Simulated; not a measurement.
```yaml
crystal:
  periodic: [false, false, false]
  atoms:
    - {symbol: W, position_ang: [-1.274253, -0.552912, -0.431788]}
    - {symbol: W, position_ang: [1.274208, 0.552906, 0.431806]}
    - {symbol: O, position_ang: [-2.574662, 0.357887, -1.105658]}
    - {symbol: O, position_ang: [2.574743, -0.357929, 1.105395]}
    - {symbol: O, position_ang: [0.480586, -0.186312, -1.179587]}
    - {symbol: O, position_ang: [1.713466, 2.218660, 0.347775]}
    - {symbol: O, position_ang: [-1.713538, -2.218640, -0.347566]}
    - {symbol: O, position_ang: [-0.480559, 0.186351, 1.179613]}
basis:
  gaussian: {orbitals: def2-mTZVPP, fitting: {mean_field: cc-pVTZ-jkfit}, nuclear_model: gaussian}
total_charge: -1
magnetization: {spin_polarized: true, initial_magnetization: 5}
hamiltonian: {xc: {name: HF}}
correlation: {method: rpa}
scf: {omitted_lower_state_checks: [starts]}
```

```sh
$ dft run in.yaml --threads 4 --pin off --events-out ev --progress --plain --max-ram 8704MiB
```

Problem. Predict how the program answers.

Solution. The program refused the input.
```
Functional definition: HF
Error: [file] the basis set cc-pVTZ-JKFIT has no functions for W
```

Cost: the run behind this (8 atoms in its input) lasted 0.05 s of wall time on 4 threads of Intel Xeon 6975P-C. The host was shared, and the program was a development build.
